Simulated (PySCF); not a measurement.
These are PBE0-D4/def2-TZVP in PySCF values and carry that method's errors. Isolated molecules, 0 K electronic values unless said otherwise. One relaxed conformer stands for a flexible species; it need not be the lowest. Delta-SCF ions had no search for a lower state. Excitations are Tamm–Dancoff values on a coarser integration grid. The basis has no diffuse functions, so Rydberg states are missing or too high.

Reference species (SMILES): `C1C(C1)N` (neutral, multiplicity 1).

The vertical ionisation energy (Delta-SCF) is 9.24 eV and the S1 excitation (TDA) is 6.71 eV.

Changed species: `C=CNC` (C–C–N–C torsion 152°).

**Question.** What does the change do to the vertical ionisation energy (Delta-SCF) and S1 excitation (TDA)?

**Answer.** the vertical ionisation energy (Delta-SCF) drops by 1.35 eV, to 7.89 eV; the S1 excitation (TDA) drops by 0.91 eV, to 5.80 eV.
